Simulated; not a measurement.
The numbers below are computed, except where a source is named.
All-electron atom: Hs37+ in [Kr] 4d10 4f14 5s1 5p6 5d(3/2: 4, 5/2: 0) (not the ground configuration).

Level of theory: Dirac Kohn-Sham, BLYP, spin-unpolarised, spherical densities, finite nucleus; Fermi nuclear charge, rms radius 5.97 fm (estimated from 0.836 A^(1/3) + 0.57 fm) (a radial shooting solver on a logarithmic mesh with Libxc functionals).

Energy parts (hartree):
total: -42198.0285
kinetic: 58156.1966
electron-nucleus: -111596.7838
Hartree: 11844.7386
exchange-correlation: -602.1799

Orbitals (lengths in bohr, moments of r in powers of bohr):
\begin{tabular}{lrrr}
orbital & occ. & eigenvalue (hartree) & <r^4> \\ \hline
1s1/2 & 2 & -6420.977 & 7.872e-08 \\
2s1/2 & 2 & -1317.826 & 9.687e-06 \\
2p1/2 & 2 & -1283.040 & 5.153e-06 \\
2p3/2 & 4 & -958.3500 & 0.00001384 \\
3s1/2 & 2 & -381.9479 & 0.0003452 \\
3p1/2 & 2 & -365.1799 & 0.0002808 \\
3p3/2 & 4 & -287.1281 & 0.0005712 \\
3d3/2 & 4 & -260.8765 & 0.0003458 \\
3d5/2 & 6 & -246.9121 & 0.0004160 \\
4s1/2 & 2 & -137.3559 & 0.006386 \\
4p1/2 & 2 & -129.2712 & 0.006178 \\
4p3/2 & 4 & -106.9701 & 0.01126 \\
4d3/2 & 4 & -94.34929 & 0.01064 \\
4d5/2 & 6 & -90.56165 & 0.01230 \\
4f5/2 & 6 & -74.08938 & 0.009876 \\
4f7/2 & 8 & -72.96868 & 0.01055 \\
5s1/2 & 1 & -63.60341 & 0.07853 \\
5p1/2 & 2 & -59.92686 & 0.08336 \\
5p3/2 & 4 & -52.62961 & 0.1349 \\
5d3/2 & 4 & -47.01092 & 0.1534 \\
5d5/2 & 0 & -45.77309 & 0.1710 \\
\end{tabular}

The highest occupied level is 5d3/2 at -1279.2 eV. The density falls to 0.001 e/bohr^3 at r = 1.28 bohr. The electron density at the nucleus is 2.456e+07 e/bohr^3. Summed over all electrons, <r^2> = 6.225 bohr^2, which gives a Langevin (diamagnetic) susceptibility term of -4.93 x 10^-6 cm^3/mol.

Timing: the run behind this took 0.19 s on one thread (processor not recorded).
